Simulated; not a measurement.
The structure below was handed to an optimiser as a first guess. Hf(OH)3 (intended: SMILES [OH][Hf]([OH])[OH]), all coordinates scaled by 0.88.

```xyz
7

Hf     0.1052    -0.2263     0.2549
O      1.4110    -0.2962    -0.7337
H      1.4240     0.2007    -1.4223
O     -0.3380    -0.9239     1.6662
H     -1.0897    -0.7260     2.0059
O     -0.8824     0.8282    -0.5116
H     -0.6301     1.1436    -1.2595
```
Charge 0, spin multiplicity 2.

Method: PBE0/def2-TZVP with def2 ECPs, unrestricted as run.

After 12 energy evaluations the energy has fallen by 214.1 kcal/mol and the intended bonding is kept: the squeezed bonds lengthen and the Hf–O–H units open to nearly linear. Short contacts of the start that are no longer counted as bonds: Hf1–H3 (2.18 → 2.87 Å), Hf1–H5 (2.18 → 2.87 Å), Hf1–H7 (2.17 → 2.87 Å). The end point (C3h, close to D3h): saddle of unresolved order (runs that reach this point disagree; here 46i cm⁻¹).

Final geometry:
```xyz
7

Hf    -0.0015    -0.0037    -0.0023
O      1.7059    -0.3840    -0.8018
H      2.5585    -0.5913    -1.1674
O     -0.4902    -0.8332     1.6627
H     -0.7637    -1.2222     2.4857
O     -1.2170     1.2131    -0.8633
H     -1.7921     1.8214    -1.3136
```

At the end point <S²> = 0.75. Spin–orbit coupling is left out, which matters for heavy atoms. The multiplicity was held at 2; other spin states were not compared, and one may lie lower. Bonds are judged by distance (1.2 times the sum of covalent radii, 1.32 for bridging hydrogen, 1.5 where pieces are held stiffly; atoms across a flat four-ring of two O, N, S or halogen bridges, and doubly bridged s-block atoms, are not joined).
